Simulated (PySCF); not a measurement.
C2H4ClNSi. Atoms are numbered in the order given.

```xyz
9

N      2.7582    -0.4601    -0.3156
C      1.8929     0.3133    -0.2323
C      0.7835     1.2416    -0.1478
Si    -0.8890     0.4371    -0.5519
Cl    -1.2837    -1.0173     0.8575
H      0.7331     1.6759     0.8660
H      0.9423     2.0786    -0.8520
H     -1.9331     1.4935    -0.4742
H     -0.8398    -0.1805    -1.9014
```

Geometry optimised at r2SCAN-D4/def2-SVP. The structure was generated by enumeration, and PubChem lists no compound with its InChIKey, so it may never have been made. Other conformers were not sampled.

These are PySCF with CAM-B3LYP/def2-TZVP values and carry that method's errors.

ESP charges are fitted to the potential on shells at 1.4 to 2.0 van der Waals radii. Atomic charges (e):

```csv
atom,Mulliken,meta-Löwdin,IAO,Löwdin,ESP fit
N1,0.00,-0.23,-0.26,0.05,…
C2,-0.20,0.11,0.14,-0.23,0.39
C3,-0.28,-0.47,-0.59,-0.37,-0.40
Si4,0.41,0.75,0.89,0.03,0.32
Cl5,-0.22,-0.29,-0.31,0.23,…
H6,0.17,0.16,0.19,0.17,…
H7,0.16,0.16,0.19,0.17,…
H8,-0.02,-0.10,-0.13,-0.03,-0.05
H9,-0.01,-0.09,-0.12,-0.03,-0.02
```

**Question.** Fill in the missing entries. (The exact figures need the calculation; the answer reports its results.)

**Answer.** 
- N1, ESP fit: -0.47
- Cl5, ESP fit: -0.14
- H6, ESP fit: 0.18
- H7, ESP fit: 0.18

**Question.** Give the Mayer and Wiberg (Löwdin basis) orders of the bonds. (The exact figures need the calculation; the answer reports its results.)

**Answer.** 
```json
[
 {"bond": "N1–C2", "Mayer": "3.10", "Wiberg": "3.31"},
 {"bond": "C2–C3", "Mayer": "0.97", "Wiberg": "1.37"},
 {"bond": "C3–Si4", "Mayer": "0.93", "Wiberg": "1.09"},
 {"bond": "Si4–Cl5", "Mayer": "1.18", "Wiberg": "1.83"},
 {"bond": "C3–H6", "Mayer": "0.93", "Wiberg": "0.81"},
 {"bond": "C3–H7", "Mayer": "0.93", "Wiberg": "0.81"},
 {"bond": "Si4–H8", "Mayer": "0.95", "Wiberg": "0.93"},
 {"bond": "Si4–H9", "Mayer": "0.95", "Wiberg": "0.94"}
]
```
